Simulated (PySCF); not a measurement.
Input for PySCF:
```python
from pyscf import gto, scf, ci

mol = gto.M(
    atom='''
Si   -0.000000    0.000000    0.000000
Cl    1.154087    1.151220    1.183261
Cl   -1.188553   -1.157440    1.142368
Cl    1.171487   -1.168380   -1.148842
Cl   -1.137021    1.174600   -1.176787
''',
    basis='def2-sv(p)',
    charge=0,
    spin=0,
    verbose=3,
)

mf = scf.RHF(mol)
mf.kernel()

myci = ci.CISD(mf)
myci.kernel()
print('E(CISD) = %.10f' % myci.e_tot)
mf.analyze()
```

Task: What does this run give for the number of basis functions, SCF-reference dipole moment?

Result: 
```json
{
  "number_of_basis_functions": "90",
  "SCF-reference dipole moment": "0.00 D"
}
```
